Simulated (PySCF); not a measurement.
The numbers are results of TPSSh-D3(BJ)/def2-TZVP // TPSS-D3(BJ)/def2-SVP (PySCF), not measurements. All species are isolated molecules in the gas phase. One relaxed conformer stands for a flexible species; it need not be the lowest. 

Reference species: [Cu(CO)(CH3)] (neutral, multiplicity 1).

The LUMO is -2.68 eV, the coordination number comes out as 2 and the charge on the central atom (Mulliken) is -0.09 e.

Changed species: [Cu(H2O)(CN)] (L = H2O, X = CN; the reference has L = CO, X = CH3).

Q: What does the change do to the LUMO, coordination number and charge on the central atom (Mulliken)?

A: the LUMO increases by 0.78 eV, to -1.90 eV; the coordination number is nearly the same; the charge on the central atom (Mulliken) increases by 0.24 e, to 0.15 e.
